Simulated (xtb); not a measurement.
xtb input (GFN2-xTB):

```bash
xtb mol.xyz --gfn 2 --sp --chrg -1 --uhf 1
```
mol.xyz:
```
2

Cs    -0.00000000    -0.00000000    -0.73608574
Cl     0.00000000     0.00000000     2.38145385
```

End of the output:

```
         :::::::::::::::::::::::::::::::::::::::::::::::::::::
         ::                     SUMMARY                     ::
         :::::::::::::::::::::::::::::::::::::::::::::::::::::
         :: total energy              -4.933136751006 Eh    ::
         :: gradient norm              0.012596825198 Eh/a0 ::
         :: HOMO-LUMO gap              1.558235187637 eV    ::
         ::.................................................::
         :: SCC energy                -4.933350789410 Eh    ::
         :: -> isotropic ES            0.155312792694 Eh    ::
         :: -> anisotropic ES         -0.012750755134 Eh    ::
         :: -> anisotropic XC         -0.002087960881 Eh    ::
         :: -> dispersion             -0.000599922712 Eh    ::
         :: repulsion energy           0.000214038404 Eh    ::
         :: add. restraining           0.000000000000 Eh    ::
         :: total charge              -1.000000000000 e     ::
         :::::::::::::::::::::::::::::::::::::::::::::::::::::

           -------------------------------------------------
          |                Property Printout                |
           -------------------------------------------------

    * Orbital Energies and Occupations

         #    Occupation            Energy/Eh            Energy/eV
      -------------------------------------------------------------
         1        2.0000           -0.7875083             -21.4292
         2        2.0000           -0.1842600              -5.0140
         3        2.0000           -0.1837107              -4.9990
         4        2.0000           -0.1837107              -4.9990
         5        1.0000            0.0152059               0.4138 (HOMO)
         6                          0.0724700               1.9720 (LUMO)
         7                          0.0724700               1.9720
         8                          0.3060483               8.3280
         9                          0.3365192               9.1572
        10                          0.3365192               9.1572
        11                          0.3367867               9.1644
        12                          0.3367867               9.1644
        13                          0.3370811               9.1724
      -------------------------------------------------------------
                  HL-Gap            0.0572641 Eh            1.5582 eV
             Fermi-level           -0.0203659 Eh           -0.5542 eV

     #   Z          covCN         q      C6AA      α(0)
     1  55 Cs       0.669    -0.046   630.536    88.897
     2  17 Cl       0.669    -0.954   133.112    17.644

 Mol. C6AA /au·bohr⁶  :       1255.134500
Note: The following floating-point exceptions are signalling: IEEE_UNDERFLOW_FLAG IEEE_DENORMAL
normal termination of xtb
 Mol. C8AA /au·bohr⁸  :     295964.108896
 Mol. α(0) /au        :        106.540627

Wiberg/Mayer (AO) data.
largest (>0.10) Wiberg bond orders for each atom

 ---------------------------------------------------------------------------
     #   Z sym  total        # sym  WBO       # sym  WBO       # sym  WBO
 ---------------------------------------------------------------------------
     1  55 Cs   0.091
     2  17 Cl   0.091
 ---------------------------------------------------------------------------

molecular dipole:
                 x           y           z       tot (Debye)
 q only:        0.000       0.000      -4.229
   full:       -0.000       0.000      -2.379       6.046
molecular quadrupole (traceless):
                xx          xy          yy          xz          yz          zz
 q only:        9.705       0.000       9.705       0.000       0.000     -19.410
  q+dip:       11.231       0.000      11.231       0.000      -0.000     -22.461
   full:       12.627      -0.000      12.627       0.000      -0.000     -25.254

           -------------------------------------------------
          | TOTAL ENERGY               -4.933136751006 Eh   |
          | GRADIENT NORM               0.012596825198 Eh/α |
          | HOMO-LUMO GAP               1.558235187637 eV   |
           -------------------------------------------------

------------------------------------------------------------------------
------------------------------------------------------------------------
 total:
 SCF:
```
